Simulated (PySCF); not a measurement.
Species: C6H6F2N (doublet state).
Z-matrix (Å and degrees, GFN2-xTB geometry), rows numbered from 1:
```
N 
C   1  1.3770
C   2  1.3713  1  121.57
F   3  1.3637  2  119.13  1    -4.46
C   3  1.4836  2  125.83  1   175.88
C   5  1.4867  3  112.07  2     1.06
C   6  1.3550  5  120.41  3    -0.69
F   7  1.3537  6  118.69  5   179.99
C   7  1.3984  6  124.45  5     0.23
H   1  1.0058  2  116.49  3   158.83
H   1  1.0072  2  116.19  3    18.00
H   5  1.1024  3  109.73  2  -121.72
H   5  1.1019  3  109.58  2   123.84
H   6  1.0768  5  118.65  3   179.45
H   9  1.0761  2  120.71  1     3.25
```

The hyperfine couplings belong to this conformer and change with its torsions.

As a line formula: `NC1=C(F)C[CH]C(F)=C1` [radical].

Computed, not measured: UKS B3LYP, pcH-1 on C F H N, non-relativistic, mean-field spin-orbit, GIAO in PySCF 2.14.0. Isolated species at its GFN2-xTB geometry, gas phase. A GFN2-xTB geometry isn't a minimum of the functional, and hyperfine couplings can be far from their values at a DFT geometry. The SCF solution wasn't tested for stability. ⟨S²⟩ is 0.784 where a pure state has 0.75.

Principal values of hyperfine tensors in MHz (contact and dipolar terms together), for some of the nuclei:

```
atom  isotope      A1      A2      A3
 H12       1H  155.52  158.83  163.76
 H13       1H  149.19  152.48  157.42
  F4      19F  -51.11  -28.79  254.65
  C9      13C    2.21    4.58  126.82
  C7      13C  -63.57  -29.56  -27.28
  C2      13C  -56.19  -27.30  -25.10
  C5      13C  -36.16  -35.36  -33.98
 H15       1H  -55.34  -34.32  -13.93
```

Q: Split each tensor into its isotropic and traceless parts, and turn a_iso into mT with g = 2.0030.

A: a_iso is a third of the trace, T = A − a_iso, and a(mT) = a(MHz)/(g × 13.996).

```json
{"atom": "H12", "a_iso (MHz)": "159.37", "a_iso (mT)": "5.685", "T1": "-3.85", "T2": "-0.54", "T3": "4.39"}
{"atom": "H13", "a_iso (MHz)": "153.03", "a_iso (mT)": "5.459", "T1": "-3.84", "T2": "-0.55", "T3": "4.39"}
{"atom": "F4", "a_iso (MHz)": "58.25", "a_iso (mT)": "2.078", "T1": "-109.36", "T2": "-87.04", "T3": "196.40"}
{"atom": "C9", "a_iso (MHz)": "44.53", "a_iso (mT)": "1.589", "T1": "-42.33", "T2": "-39.96", "T3": "82.28"}
{"atom": "C7", "a_iso (MHz)": "-40.14", "a_iso (mT)": "-1.432", "T1": "-23.43", "T2": "10.58", "T3": "12.86"}
{"atom": "C2", "a_iso (MHz)": "-36.20", "a_iso (mT)": "-1.291", "T1": "-19.99", "T2": "8.90", "T3": "11.10"}
{"atom": "C5", "a_iso (MHz)": "-35.16", "a_iso (mT)": "-1.254", "T1": "-0.99", "T2": "-0.19", "T3": "1.19"}
{"atom": "H15", "a_iso (MHz)": "-34.53", "a_iso (mT)": "-1.232", "T1": "-20.81", "T2": "0.21", "T3": "20.60"}
```

Q: What spin density at the nucleus of C9 lies behind its contact coupling (g_N = 1.40482)?

A: a_FC = (2μ0/3) gₑ μB g_N μN ρ(0)/(2S·h) = 800.24 MHz × g_N × ρ(0)/(2S), with ρ in bohr⁻³. With a_FC = 44.53 MHz and 2S = 1, ρ(0) = 0.03961 bohr⁻³.

Q: C3 (13C, g_N = 1.40482) isn't in the table. Its spin density at the nucleus is 0.0417 bohr⁻³. What is its contact coupling?

A: By the same relation, a_FC = 46.9 MHz. Its full tensor has the principal values 6.76, 7.55, 126.32 MHz.

Q: Name the largest traceless tensor T of the table and describe it.

A: F4: -109.4, -87.0, 196.4 MHz, rhombic: the two smaller values differ by 11 % of the largest.

Q: In a single crystal, with the field along each principal axis of the tensor of H12 in turn, what first-order splitting does this nucleus give (isotropic g, quadrupole terms neglected)?

A: 2 lines (I = 1/2), spaced by |A_i|/(g × 13.996): 5.55, 5.67, 5.84 mT along the axes of A1, A2 and A3.

The SMILES draws the unpaired electron on C6; the largest computed Mulliken spin population is on C9 (0.53 against 0.39).

Time and hardware: the PySCF run behind this (15 atoms in its input) needed 77 s on one thread of Arm Neoverse V1, with a peak memory of 0.98 GiB. The host was shared with other jobs.
